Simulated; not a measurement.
The ytterbium ion Yb+, 69 electrons, occupied as [Xe] 4f14 6s1.

All-electron calculation, scalar-relativistic Kohn-Sham, r2SCAN, spin-polarised, spherical densities, finite nucleus; open shells are filled with parallel spins first (spin-orbit coupling, left out, can overturn this in heavy ions); meta-GGA in the generalised Kohn-Sham scheme; Fermi nuclear charge, rms radius 5.3108 fm. Program: a radial shooting solver on a logarithmic mesh with Libxc functionals.

Energy parts (hartree):
part                       energy
total                 -14059.3730
kinetic                15318.5307
electron-nucleus      -34590.4684
Hartree                 5505.6998
exchange-correlation    -293.1351

Orbitals (lengths in bohr, moments of r in powers of bohr; <r^-3> diverges for s and p1/2):
| orbital | occ. | eigenvalue (hartree) | <r^-3> | <r> | <1/r> | <r^4> |
|---|---|---|---|---|---|---|
| 1s up | 1 | -2253.442 | - | 0.01966 | 80.62 | 7.566e-07 |
| 1s down | 1 | -2253.441 | - | 0.01966 | 80.62 | 7.566e-07 |
| 2s up | 1 | -382.8761 | - | 0.08332 | 18.81 | 0.0001162 |
| 2s down | 1 | -382.8759 | - | 0.08332 | 18.81 | 0.0001162 |
| 2p up | 3 | -337.3702 | 15980 | 0.07415 | 17.26 | 0.00008933 |
| 2p down | 3 | -337.3700 | 15980 | 0.07415 | 17.26 | 0.00008933 |
| 3s down | 1 | -86.81719 | - | 0.2164 | 6.962 | 0.004327 |
| 3s up | 1 | -86.81694 | - | 0.2164 | 6.962 | 0.004327 |
| 3p down | 3 | -73.03127 | 3496 | 0.2160 | 6.474 | 0.004604 |
| 3p up | 3 | -73.03103 | 3496 | 0.2160 | 6.474 | 0.004604 |
| 3d down | 5 | -56.22718 | 457.7 | 0.1961 | 6.122 | 0.003603 |
| 3d up | 5 | -56.22707 | 457.7 | 0.1961 | 6.122 | 0.003603 |
| 4s down | 1 | -17.45542 | - | 0.4881 | 2.929 | 0.1052 |
| 4s up | 1 | -17.45521 | - | 0.4881 | 2.929 | 0.1052 |
| 4p down | 3 | -12.91097 | 786.7 | 0.5182 | 2.675 | 0.1399 |
| 4p up | 3 | -12.91083 | 786.7 | 0.5183 | 2.675 | 0.1400 |
| 4d up | 5 | -6.90052 | 87.00 | 0.5604 | 2.363 | 0.2182 |
| 4d down | 5 | -6.90040 | 87.01 | 0.5603 | 2.363 | 0.2181 |
| 5s up | 1 | -2.32431 | - | 1.211 | 1.093 | 4.122 |
| 5s down | 1 | -2.32358 | - | 1.211 | 1.092 | 4.108 |
| 5p up | 3 | -1.29201 | 94.38 | 1.446 | 0.9014 | 9.201 |
| 5p down | 3 | -1.29008 | 94.80 | 1.439 | 0.9040 | 8.800 |
| 6s up | 1 | -0.35869 | - | 3.559 | 0.3490 | 300.5 |
| 4f up | 7 | -0.35294 | 12.28 | 0.7855 | 1.732 | 2.903 |
| 4f down | 7 | -0.35134 | 12.32 | 0.7808 | 1.736 | 2.684 |
| 6s down | 0 | -0.29713 | - | 3.711 | 0.3403 | 399.8 |
| 5d up | 0 | -0.23773 | 2.802 | 2.824 | 0.4678 | 187.4 |
| 6p up | 0 | -0.20965 | 8.193 | 4.428 | 0.2800 | 713.7 |

The highest occupied level is 4f down at -9.561 eV. The spin density at the nucleus is 46.78 e/bohr^3 (1s 0.25, 2s 0.10, 3s 0.17, 4s 0.01, 5s 0.91, 6s 45.33). Summed over all electrons, <r^2> = 50.64 bohr^2, which gives a Langevin (diamagnetic) susceptibility term of -40.1 x 10^-6 cm^3/mol. For comparison, the ionisation energy in NIST's Atomic Spectra Database is 12.179 eV (measured). In exact Kohn-Sham theory the highest level is minus the ionisation energy, but local and semilocal functionals leave it too shallow, through self-interaction and a potential that decays too fast; potentials with the right tail come closer. The electron density at the nucleus is 1.085e+06 e/bohr^3 (large components only). Spin moment in Bohr magnetons: 1. The density falls to 0.001 e/bohr^3 at r = 4.36 bohr.

The calculation behind this needed 0.3 s of wall time on one thread (processor not recorded).
